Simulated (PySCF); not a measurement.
# Spinor energies of Rn(49+) (radon, charge +49)

Start: [Kr] 4d1; 4d5/2 filled at m_j = +5/2. Calculated with PySCF 2.14 in an uncontracted even-tempered set (16 s from 7.1 bohr⁻², ratio 2.8; 14 p from 9.3 bohr⁻², ratio 2.8; 9 d from 9.3 bohr⁻², ratio 2.8; 3 f from 33 bohr⁻², ratio 3): generalised Hartree-Fock with the X2C-1e Hamiltonian and a Gaussian nucleus; one run each with spin-orbit coupling (SO) screened by Boettger's factors, then bare. This is a chosen level, not necessarily the ground level.

```tsv
spinor shell	electrons	ε, screened SO (eV)	ε, bare SO (eV)	weight of nominal j (bare SO)	rms radius, bare SO (bohr)
1s1/2	2	-101482.3	-101479.4	1.000	0.0169
2s1/2	2	-20718.8	-20717.9	1.000	0.0683
2p1/2	2	-20008.6	-20069.7	1.000	0.0573
2p3/2	4	-17251.0	-17234.0	1.000	0.0663
3s1/2	2	-6980.1	-6979.8	1.000	0.172
3p1/2	2	-6666.2	-6680.4	1.000	0.164
3p3/2	4	-6011.8	-6007.7	1.000	0.181
3d3/2	4	-5519.5	-5530.8	1.000	0.156
3d5/2	6	-5383.7	-5376.8	1.000	0.161
4s1/2	2	-3219.0	-3218.9	1.000	0.361
4p1/2	2	-3079.2	-3083.8	1.000	0.354
4p3/2	4	-2871.6	-2870.2	1.000	0.380
4d5/2	1	-2632.0	-2629.7	1.000	0.370
```

| quantity | screened SO | bare SO |
| --- | --- | --- |
| E (hartree) | -21864.22084 | -21867.15269 |
| M_J | 5/2 | 5/2 |
| ⟨J²⟩ | 8.751 | 8.751 |
| ⟨L²⟩ | 6.159 | 6.168 |
| ⟨S²⟩ | 0.908 | 0.918 |

Each row is a mean over spinors that exchange with the open shell spreads, by up to 17.439 eV (4p3/2).

Breit and QED terms are absent; they matter most for the inner s and p1/2 levels.

Densities and radii are taken from the X2C orbitals without a picture-change correction, which distorts them close to the nucleus.
